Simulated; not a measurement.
Values are calculated unless marked as measured or tabulated.
Hg I, configuration [Hg].

Level of theory: Dirac Kohn-Sham, exchange-only LDA, spin-unpolarised, spherical densities, point nucleus (a radial shooting solver on a logarithmic mesh with Libxc functionals).

Energy parts (eV):
part                   energy
total              -534512.67
kinetic             616973.50
electron-nucleus  -1349464.05
Hartree             207620.37
exchange             -9642.49

Orbitals (lengths in bohr, moments of r in powers of bohr):
orbital  occ.  eigenvalue (eV)      <r^2>       <r^4>
1s1/2       2        -82979.25  0.0003811   3.999e-07
2s1/2       2        -14694.10   0.005743  0.00005795
2p1/2       2        -14100.16   0.004056  0.00003434
2p3/2       4        -12154.23   0.005242  0.00005390
3s1/2       2        -3484.854    0.03729    0.002105
3p1/2       2        -3217.205    0.03395    0.001830
3p3/2       4        -2786.286    0.04035    0.002551
3d3/2       4        -2342.423    0.03088    0.001685
3d5/2       6        -2250.039    0.03262    0.001861
4s1/2       2        -764.1996     0.1802     0.04697
4p1/2       2        -649.5682     0.1835     0.04992
4p3/2       4        -545.2731     0.2159     0.06899
4d3/2       4        -357.7660     0.2267     0.08151
4d5/2       6        -338.3277     0.2382     0.08985
4f5/2       6         -96.7525     0.2776      0.1558
4f7/2       8         -92.5592     0.2855      0.1651
5s1/2       2        -116.8118     0.9121       1.209
5p1/2       2         -78.8524      1.066       1.710
5p3/2       4         -60.3855      1.295       2.553
5d3/2       4          -9.8751      2.573       13.06
5d5/2       6          -8.0388      2.860       16.67
6s1/2       2          -6.0414      8.573       125.2

The highest occupied level is 6s1/2 at -6.041 eV. For comparison, the ionisation energy in NIST's Atomic Spectra Database is 10.438 eV (measured). In exact Kohn-Sham theory the highest level is minus the ionisation energy, but local and semilocal functionals leave it too shallow, through self-interaction and a potential that decays too fast; potentials with the right tail come closer.

The run behind this took 0.23 s of wall time on one thread (processor not recorded).
